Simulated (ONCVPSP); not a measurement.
# Before and after: ONCV potential for francium (Fr)

Fr (Z = 87), optimised norm-conserving Vanderbilt (ONCV), made with ONCVPSP 4.0.1 (LDA (Perdew-Wang 92), scalar-relativistic). Core [Xe] 4f14 5d10, reference 6s2 6p6 6d0.5 7s0.5. Waves: 6s+7s: rc 2.30 bohr, ncon 4, nbas 8, qcut 4.1 1/bohr, 2 projectors; 6p: rc 2.35 bohr, ncon 5, nbas 9, qcut 3.9 1/bohr, 1 projector; 6d: rc 4.00 bohr, ncon 4, nbas 9, qcut 2 1/bohr, 2 projectors, debl 3.6 Ha. Local part: polynomial inside 2.10 bohr (lpopt 1, dvloc0 0 Ha). Core correction: none.

Change: s: qcut 3.4; p: qcut 3.3; d: qcut 1.7.

Cutoffs: the cutoffs (Ha) at which the residual kinetic energy of the hardest occupied pseudo-wave falls to 1 and 0.1 mHa per electron; they do not see the model core or the augmentation charge, which bear on the density cutoff. Errors are all-electron minus pseudo energies relative to the spin-unpolarised reference configuration.

Question: How do hardness, ghosts and transferability respond?

Answer: The potential gets harder (9.9 Ha and 41 Ha → 24 Ha and 45 Ha); of the 3 tests that both files solve, the error grows in 1 and shrinks in 0 by more than 15 % and 0.3 meV (median size 1.0 → 1.1 meV); neither file shows a bound ghost.

| quantity | base | changed |
| --- | --- | --- |
| cutoff, loose | 9.9 Ha | 24 Ha |
| cutoff, tight | 41 Ha | 45 Ha |
| loose cutoff by channel | s 7.4 Ha, p 9.9 Ha, d 2.0 Ha | s 15 Ha, p 24 Ha, d 2.8 Ha |
| bound ghosts | none | none |
| GHOST(+) flags under 300 eV | d at 77.7 eV, s at 116.2 eV | d at 79.0 eV, s at 95.6 eV |
| tests with a reliable result | 3 of 4 | 3 of 4 |
| error for 6s2 6p6 6d0 7s1, meV [ΔE -1.00 eV] | +0.8 | +0.7 |
| error for 6s2 6p6 6d0 7s0, meV [ΔE 3.19 eV] | +1.3 | +1.6 |
| error for 6s2 6p6 6d0 7s0.5, meV [ΔE 0.63 eV] | +1.0 | +1.1 |
| s: phases at 2.34 bohr within 0.05 rad from the reference energy up to (Ha; the scan ends near 5) | 3.7 | 3.2 |
| p: phases at 2.38 bohr within 0.05 rad from the reference energy up to (Ha; the scan ends near 5) | 1.0 | 0.9 |
| d: phases at 4.05 bohr within 0.05 rad from the reference energy up to (Ha; the scan ends near 5) | 0.2 | 0.2 |

Timing: of two timed runs behind this, the shorter needed 7.6 s of wall time and the longer 7.7 s, on one thread (processor not recorded).
